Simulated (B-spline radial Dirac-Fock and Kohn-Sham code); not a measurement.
The computed values come from a radial atomic solver: configuration-average Dirac-Fock orbitals.

Question: This computed X-ray form factor belongs to an atom or ion in its tabulated ground configuration. Which?

```tsv
sin θ/λ (Å⁻¹)	f₀
0.15	26.956
0.25	26.877
0.35	26.761
0.45	26.606
0.6	26.305
1.2	24.362
2	20.501
3	15.215
5	8.114
```

Answer: Hs⁸¹⁺, with 27 electrons in [Ar] 3d9. f₀ tends to the number of electrons as s goes to zero, which the first rows give only roughly, and the rate of fall reflects the nuclear charge, 108.
